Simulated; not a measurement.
Reactions of FH5OSSi2 (`O[Si](F)([SiH3])S`).

Isolated molecules relaxed with PBE0-D4/def2-TZVP; ΔE leaves out vibrations. CCSD(T)/CBS adds triple-zeta CCSD(T) − MP2 to the extrapolated MP2 energy (def2 sets, frozen cores). This one scheme is used for every species. Functionals use def2-TZVPP. For Ge, Mg, Se outer-core shells are correlated without core-valence functions, which leaves a few kJ/mol of doubt a bond. Scalar relativity is left out up to krypton. One conformer a species, not always the lowest.

| reaction | CCSD(T)/CBS(def2) (eV) |
| --- | --- |
| `O[Si](F)([SiH3])S` + `[OH][Mg][N]([SiH3])[SiH3]` → `[SiH3][O][Mg][N]([SiH3])[SiH3]` + `O[SiH](F)S` | ? |
| `O[Si](F)([SiH3])S` + HCl → `O[Si](F)([SiH3])Cl` + H₂S | ? |
| `O[Si](F)([SiH3])S` + `[OH][Al]([OH])[Cl]` → `[OH][Al]([Cl])[O][SiH3]` + `O[SiH](F)S` | -1.17 |
| `O[Si](F)([SiH3])S` + `COCC=N` → `N=C[Si](O)(F)[SiH3]` + `COCS` | 0.90 |
| `O[Si](F)([SiH3])S` + `[OH][GeH2][SeH]` → `O[SiH](F)[SiH3]` + `[OH][GeH]([SH])[SeH]` | 0.18 |
| `O[Si](F)([SiH3])S` + NH₃ → `N[SiH3]` + `O[SiH](F)S` | -0.48 |
| `O[Si](F)([SiH3])S` + `NC(O)O` → `OC(O)N[SiH3]` + `O[SiH](F)S` | ? |
| `O[Si](F)([SiH3])S` + `OB(O)O[SiH3]` → `OB(O[SiH3])O[SiH3]` + `O[SiH](F)S` | -0.85 |
| `O[Si](F)([SiH3])S` + H₂O → `O[SiH3]` + `O[SiH](F)S` | -0.91 |

Fill in the missing values. (Estimate.)

Computed: `O[Si](F)([SiH3])S` + `[OH][Mg][N]([SiH3])[SiH3]` → `[SiH3][O][Mg][N]([SiH3])[SiH3]` + `O[SiH](F)S`: -1.35 eV; `O[Si](F)([SiH3])S` + HCl → `O[Si](F)([SiH3])Cl` + H₂S: -0.45 eV; `O[Si](F)([SiH3])S` + `NC(O)O` → `OC(O)N[SiH3]` + `O[SiH](F)S`: -0.45 eV.

Largest T1 diagnostic: 0.013, for `N=C[Si](O)(F)[SiH3]`.

Wall times of runs on species here (2 to 15 atoms): PBE0-D4/def2-TZVPP single point (23 runs), 0.2 to 4.4 s each on 2 to 4 threads, plus one NVIDIA H100 GPU for 3 of the runs; PBE0-D4/def2-TZVP vibrational analysis (17 runs), 0.8 s to 5 min each on 2 to 4 threads, plus one NVIDIA H100 GPU for one of the runs. They ran on various AMD EPYC, Arm Neoverse and Intel Xeon processors (where recorded). Some hosts and some GPUs were shared, and the program was a development build.
